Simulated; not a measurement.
Q: All-electron calculation, scalar-relativistic Kohn-Sham, PBE, spin-unpolarised, spherical densities, finite nucleus; Fermi nuclear charge, rms radius of each element as measured or else 0.836 A^(1/3) + 0.57 fm. Program: a radial shooting solver on a logarithmic mesh with Libxc functionals. Response by self-consistent Sternheimer equations with the Hartree and adiabatic LDA kernel, the relativistic mass of each level held fixed and spin-orbit coupling left out. For heavy and open-shell atoms this level of theory can miss by tens of per cent. Estimate the static dipole polarisabilities of Zn ([Ar] 3d10 4s2) and Fr ([Rn] 7s1) and the C6 coefficients of the three pairs.

A: alpha = 37.93 and 328.1 bohr^3; C6 = 274.1 (Zn-Zn), 1055 (Zn-Fr), 5441 (Fr-Fr) hartree bohr^6.

Timing: of two timed runs behind this, the shorter took 0.43 s of wall time and the longer 1.1 s, on one thread (processor not recorded).
